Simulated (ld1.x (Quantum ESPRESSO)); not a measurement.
Pseudopotential generation for boron (B): RRKJ, BLYP, non-relativistic.

```
Element                 : boron
Generator               : ld1.x (Quantum ESPRESSO) 7.5
Type                    : norm-conserving RRKJ (Kleinman–Bylander form)
Functional              : BLYP
Relativity              : non-relativistic
Frozen core             : [He]
Valence charge          : 3
Reference configuration : 2s2 2p1
Partial waves           : 2p (bound): rc 3.60 bohr; 2s (bound): rc 1.65 bohr
Local potential         : the s channel
Core correction         : a·sin(br)/r model core inside 1.20 bohr
rho0                    : 0.02
```

Does the generator finish with these settings?

Yes, a potential is produced and its reference levels are reproduced.

Estimate the cutoffs (Ry, on a coarse ladder) from which the occupation-weighted sum of valence levels, in a spherical-Bessel basis at the reference potential, stays within 10 and 1 mRy of its value at 400 Ry.

18 Ry and 45 Ry.

Does the potential have ghost states?

No extra level below or beside the all-electron valence levels (p, s, d, f tested).

Which valence shell sets the plane-wave cutoff?

2s: its level needs 35 Ry to come within 1 mRy, against 10 Ry for 2p.

Tests: 2s2 2p0; 2s1 2p0; 2s2 2p0.5; 2s1 2p1; 2s0 2p3; 2s2 2p1.3; 2s1 2p2. Which has the largest error in its energy relative to the reference configuration, and how large is it?

2s1 2p0, with +711 meV (all-electron minus pseudo) on +33.52 eV.

The run behind this took 1.8 s (wall time) on one thread (processor not recorded).
